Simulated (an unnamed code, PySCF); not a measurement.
Gas-phase reaction (SMILES): C[O][Al]([F])[F] + F (HF) → [F][Al]([F])[F] + CO (CH4O); hydrogen fluoride cleaves one Al-O bond, a model of a ligand-exchange step.

Geometries: B3LYP-D3(BJ)/def2-TZVP minima from the unnamed code, one conformer each, not searched for the lowest. Cores are frozen in the correlated levels unless marked. No spin-orbit coupling. No relativistic terms. Basis-set limits of correlation are two-point, X^-3; Hartree-Fock from the larger set. Thermal terms are rigid-rotor harmonic-oscillator values from B3LYP-D3(BJ) frequencies (unnamed code or PySCF) at 298.15 K and 1 atm. 1 Eh = 627.5095 kcal/mol.

```
species           E, CCSD(T)/CBS(cc-pV(T+d)Z,cc-pV(Q+d)Z) (unnamed code) (Eh)  E, B3LYP-D3(BJ)/def2-TZVPD (unnamed code + dftd3) (Eh)  H - E (Eh)
----------------  -----------------------------------------------------  ------------------------------------------------  ----------
C[O][Al]([F])[F]                                             -556.82056                                        -557.63500     0.05501
F (HF)                                                       -100.39146                                        -100.49389     0.01259
[F][Al]([F])[F]                                              -541.61942                                        -542.36373     0.01309
CO (CH4O)                                                    -115.60979                                        -115.78119     0.05533
```

### Question
Work out ΔE and ΔH at 298.15 K at the first level, then ΔH at the second.

### Answer

1. ΔE = [(-541.61942) + (-115.60979)] - [(-556.82056) + (-100.39146)] = -0.01719 Eh = -10.8 kcal/mol at CCSD(T)/CBS(cc-pV(T+d)Z,cc-pV(Q+d)Z).
2. The terms H - E add up to 0.00082 Eh, so ΔH = (-0.01719 + (0.00082))×627.5095 = -10.3 kcal/mol.
3. At B3LYP-D3(BJ)/def2-TZVPD the same steps give ΔE = -10.1 and ΔH = -9.5 kcal/mol, slightly less exothermic than at the first level.
4. These values are not checked against measurement here, since the tables used lack a sound gas-phase enthalpy of formation for at least one species.
